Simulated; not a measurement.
Consider the redistribution: `C[O][Bi]([CH3])[F]` + `SCBCl` → `[CH3][Bi]([F])[Cl]` + `COBCS`.

Program: an electronic-structure code. Geometries: PBE0-D4/def2-TZVP. ΔE: electronic, gas phase. CBS: MP2 limit from def2 TZ/QZ plus the TZ coupled-cluster correction, frozen cores. Functionals use def2-TZVPP. B3LYP here is the variant with VWN-RPA as its local correlation; programs differ in this. Elements past krypton have def2 core potentials. For Bi outer-core shells are correlated without core-valence functions, which leaves a few kJ/mol of doubt a bond. Each species was taken in one conformer, which may not be the lowest.

Problem. Is it downhill or uphill in electronic energy at CCSD(T)/CBS, and by how much? (An estimate is asked.)

Solution. The program gave: Downhill: ΔE = -129.7 kJ/mol.

Problem. What do these levels give: PBE-D4, ωB97M-V, B3LYP, MP2/def2-QZVPP, SCS-MP2/def2-QZVPP, CCSD/CBS(def2)? (Best estimate.)

Solution. The calculation gave: PBE-D4 -129.8, ωB97M-V -133.2, B3LYP -137.1, MP2/def2-QZVPP -126.5, SCS-MP2/def2-QZVPP -127.7, CCSD/CBS(def2) -132.3 kJ/mol.

Largest T1 diagnostic among the species: 0.015.

From PBE to PBE0 (25 % exact exchange), in def2-TZVPP and without D4, ΔE moves by −5.1 kJ/mol. In def2-TZVPP, CCSD(T) changes the Hartree–Fock value by +18.0 kJ/mol (the triples alone add +2.6 kJ/mol) and MP2 changes it by +20.4 kJ/mol.

Wall-clock times of runs on species here (7 to 12 atoms): PBE-D4/def2-TZVPP single point (4 runs), 1.6 to 4.5 s each; PBE0-D4/def2-TZVP vibrational analysis (3 runs), 85 s to 2.8 min each. They ran on 2 to 4 threads of various Intel Xeon processors (where recorded). Some hosts were shared, so the times are rough. The program was a development build.
